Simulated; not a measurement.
Reactions of CH4F2HfOSe, SMILES `C[Se][Hf]([OH])([F])[F]`.

Computed with an electronic-structure code on PBE0-D4/def2-TZVP structures; ΔE is electronic, products minus reactants. CCSD(T)/CBS is the MP2 limit (def2-TZVPP, def2-QZVPP) plus CCSD(T) − MP2 in def2-TZVPP, frozen cores. This one scheme is used for every species. DFT in def2-TZVPP. B3LYP here is the variant with VWN-RPA as its local correlation; programs differ in this. def2 core potentials past Kr. For Br, Hf, Se, Sn outer-core shells are correlated without core-valence functions, which leaves a few kJ/mol of doubt a bond. Scalar relativity is left out up to krypton. Each species was taken in one conformer, which may not be the lowest.

| reaction | CCSD/CBS(def2) (eV) | B3LYP-D4 (eV) | ωB97X-V (eV) | B2PLYP (eV) | CCSD(T)/CBS(def2) (eV) |
| --- | --- | --- | --- | --- | --- |
| `C[Se][Hf]([OH])([F])[F]` + H–F → `[OH][Hf]([F])([F])[F]` + `C[SeH]` | -0.85 | -0.94 | -1.00 | -0.95 | -0.80 |
| `C[Se][Hf]([OH])([F])[F]` + `C#C` → `C#[C][Hf]([OH])([F])[F]` + `C[SeH]` | 0.63 | 0.60 | 0.59 | 0.58 | 0.64 |
| `C[Se][Hf]([OH])([F])[F]` + H₂O → `[OH][Hf]([OH])([F])[F]` + `C[SeH]` | -0.39 | -0.43 | -0.47 | -0.44 | -0.34 |
| `C[Se][Hf]([OH])([F])[F]` + `C#CF` → `[OH][Hf]([F])([F])[F]` + `C#C[Se]C` | -2.04 | -2.00 | -2.01 | -2.06 | -2.03 |
| `C[Se][Hf]([OH])([F])[F]` + H₂S → `[OH][Hf]([F])([F])[SH]` + `C[SeH]` | 0.04 | 0.02 | -0.01 | 0.01 | 0.05 |
| `C[Se][Hf]([OH])([F])[F]` + `C[O][SnH2][SH]` → `[OH][Hf]([F])([F])[SH]` + `C[O][SnH2][Se]C` | -0.20 | -0.22 | -0.20 | -0.18 | -0.20 |
| `C[Se][Hf]([OH])([F])[F]` + `FB(Cl)Br` → `C[Se]B(F)Cl` + `[OH][Hf]([F])([F])[Br]` | -0.73 | -0.72 | -0.74 | -0.72 | -0.72 |
| `C[Se][Hf]([OH])([F])[F]` + HBr → `[OH][Hf]([F])([F])[Br]` + `C[SeH]` | -0.74 | -0.72 | -0.76 | -0.75 | -0.70 |

Largest T1 diagnostic: 0.016, for `C#[C][Hf]([OH])([F])[F]`.

Wall times of runs on species here (2 to 13 atoms): PBE0-D4/def2-TZVPP single point (18 runs), 0.15 to 6.5 s each on 2 to 4 threads, plus one NVIDIA H100 GPU for 2 of the runs; PBE0-D4/def2-TZVP vibrational analysis (15 runs), 0.8 s to 2.3 min each on 2 to 4 threads. They ran on various AMD EPYC, Arm Neoverse and Intel Xeon processors (where recorded). Some hosts and some GPUs were shared, and the program was a development build.
